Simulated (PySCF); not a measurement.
States of one metal complex from SC-NEVPT2 in the d shell, PySCF, above the ground state:

```json
{"2S+1": "5", "degeneracy": "3", "energy / cm⁻¹": "0", "f (electric dipole)": "–"}
{"2S+1": "5", "degeneracy": "2", "energy / cm⁻¹": "4726", "f (electric dipole)": "9.0e-05"}
{"2S+1": "3", "degeneracy": "3", "energy / cm⁻¹": "14317", "f (electric dipole)": "–"}
{"2S+1": "3", "degeneracy": "3", "energy / cm⁻¹": "16574", "f (electric dipole)": "–"}
{"2S+1": "1", "degeneracy": "1", "energy / cm⁻¹": "18119", "f (electric dipole)": "–"}
{"2S+1": "3", "degeneracy": "3", "energy / cm⁻¹": "18236", "f (electric dipole)": "–"}
{"2S+1": "3", "degeneracy": "3", "energy / cm⁻¹": "19571", "f (electric dipole)": "–"}
{"2S+1": "3", "degeneracy": "2", "energy / cm⁻¹": "20021", "f (electric dipole)": "–"}
{"2S+1": "3", "degeneracy": "3", "energy / cm⁻¹": "20242", "f (electric dipole)": "–"}
{"2S+1": "1", "degeneracy": "3", "energy / cm⁻¹": "22077", "f (electric dipole)": "–"}
{"2S+1": "3", "degeneracy": "3", "energy / cm⁻¹": "22545", "f (electric dipole)": "–"}
{"2S+1": "3", "degeneracy": "1", "energy / cm⁻¹": "22927", "f (electric dipole)": "–"}
```

Problem. Which of these complexes, all computed at model or optimised geometries, gave the data?
A. CrCl2 (d4, linear)
B. [Fe(H2O)5]2+ (d6, trigonal bipyramidal)
C. [CrF4]2- (d4, tetrahedral)
D. [Fe(NCS)6]4- (d6, octahedral)

Solution. C. [CrF4]2- (d4, tetrahedral) has 5T2, then 5E at 4726, 3T1 at 14317 cm⁻¹ (NEVPT2). The others: CrCl2 (d4, linear) has 5Σg+, then 5Πg at 481, 5Δg at 5535 cm⁻¹ (NEVPT2); [Fe(NCS)6]4- (d6, octahedral) has 5T2g-like, then 5T2g-like at 29, 5T2g-like at 34 cm⁻¹ (NEVPT2); [Fe(H2O)5]2+ (d6, trigonal bipyramidal) has 5A'', then 5A'' at 1821, 5A' at 4736 cm⁻¹ (NEVPT2).

On [CrF4]2-: The ground state is orbitally degenerate in this regular structure, which would distort (Jahn–Teller).

Time and hardware: 4 timed runs behind this (inputs of 3 to 19 atoms) took 6.8 s to 2.6 min of wall time each, on one thread of various Arm Neoverse and Intel Xeon processors. The hosts were shared with other jobs, which can slow a run.
